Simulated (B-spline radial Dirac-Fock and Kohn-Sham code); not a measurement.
# K-line shifts caused by a second vacancy in Fm³⁺

System: the Fm³⁺ ion in the configuration [Rn] 5f11, inside a Watson sphere of charge -3 and radius 2.2 Å (a model of the Madelung potential; inside it an electron's potential energy is raised by 19.6 eV).

Calculated with a B-spline atomic structure program, using Dirac-Fock ΔSCF + Breit + QED. Each two-hole energy is an average over J within one jj subconfiguration, not an observable level; in light atoms, where LS coupling holds, the j-resolved values are not observed lines, and for a K spectator the Kα1 hypersatellite is nearly forbidden. No correlation.

Lines without a spectator: Kα2 (K-L2) 115278.0 eV, Kα1 (K-L3) 121052.6 eV, Kβ3 (K-M2) 135133.6 eV, Kβ1 (K-M3) 136503.6 eV. Shifts in eV with one spectator hole (a dash: not computed, or left out as unreliable):

```csv
spectator hole,Kα2,Kα1,Kβ3,Kβ1
K (1s),+1639.3,+1892.5,+2164.4,+2225.9
L2 (2p1/2),+244.4,+370.0,–,+607.5
L3 (2p3/2),+116.8,+153.1,+337.8,–
M2 (3p1/2),–,+66.0,+105.5,+127.5
M3 (3p3/2),+20.91,–,+66.0,+71.3
M4 (3d3/2),+5.41,+4.15,–,–
M5 (3d5/2),-1.13,+5.52,–,–
```
